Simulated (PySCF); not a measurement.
Match the calculated data to a structure.

All candidates are C5H12Si.

- Dipole: 0.12 D [CAM-B3LYP/def2-SVPD]
- UV, first state: lowest singlet excitation: 6.22 eV (199 nm, f = 0.226) [TDDFT CAM-B3LYP/def2-SVPD]
- Rotational structure: rotational constants A, B, C: 8.425, 1.199, 1.138 GHz [GFN2-xTB]
- Triplet: lowest triplet excitation (Tamm–Dancoff): 4.82 eV [TDA CAM-B3LYP/def2-SVPD]
- Polarisability: 88.5 au [CAM-B3LYP/def2-SVPD]

Electronic properties: PySCF, gas phase, density fitting. Levels stand in brackets. Isolated species at its GFN2-xTB geometry (one conformer only).

Task: Which candidate is it?
A. `C[C@H]1C[C@H]([SiH3])C1`
B. `CCC[C@@H]1C[SiH2]1`
C. `CC(C)[SiH]1CC1`
D. `C=C[Si](C)(C)C`

Result: B. It is `CCC[C@@H]1C[SiH2]1`. Numbering: `[CH3:1][CH2:2][CH2:3][C@@H:4]1[CH2:5][SiH2:6]1`. Its formula, C5H12Si, gives 1 degree of unsaturation: 1 ring and 0 π bonds in the structure found. The optimised geometry has point group C1 and is an asymmetric top.

The others, at the same levels:
- `CC(C)[SiH]1CC1` fails: its computed lowest singlet excitation is 6.46 eV (192 nm, f = 0.002) (against 6.22 eV), lowest triplet excitation (Tamm–Dancoff) is 5.27 eV (against 4.82 eV) and rotational constant A is 5.156 GHz (against 8.425 GHz).
- `C=C[Si](C)(C)C` fails: its computed lowest singlet excitation is 6.61 eV (188 nm, f = 0.005) (against 6.22 eV), lowest triplet excitation (Tamm–Dancoff) is 4.35 eV (against 4.82 eV) and rotational constant A is 3.007 GHz (against 8.425 GHz).
- `C[C@H]1C[C@H]([SiH3])C1` fails: its computed lowest singlet excitation is 7.59 eV (163 nm, f = 0.002) (against 6.22 eV), lowest triplet excitation (Tamm–Dancoff) is 7.25 eV (against 4.82 eV) and static isotropic polarisability is 84.2 au (against 88.5 au).

Each candidate is one conformer, not necessarily the lowest. Dipoles, sizes and rotational constants follow the conformer. The torsions of the flexible species, by atom-mapped SMILES:
- `[CH3:1][CH2:2][CH2:3][C@@H:4]1[CH2:5][SiH2:6]1`: C1–C2–C3–C4 178°, C2–C3–C4–C5 -75°
- `[CH3:1][CH:2]([CH3:3])[SiH:4]1[CH2:5][CH2:6]1`: C1–C2–Si4–C5 88°
- `[CH2:1]=[CH:2][Si:3]([CH3:4])([CH3:5])[CH3:6]`: C1–C2–Si3–C4 -103°

Time and hardware: 4 timed runs behind this (TDDFT CAM-B3LYP/def2-SVPD; inputs of 18 atoms) took 69 to 85 s of wall time each, on one thread of Arm Neoverse N1 (where recorded). Some hosts were shared, so the times are rough.
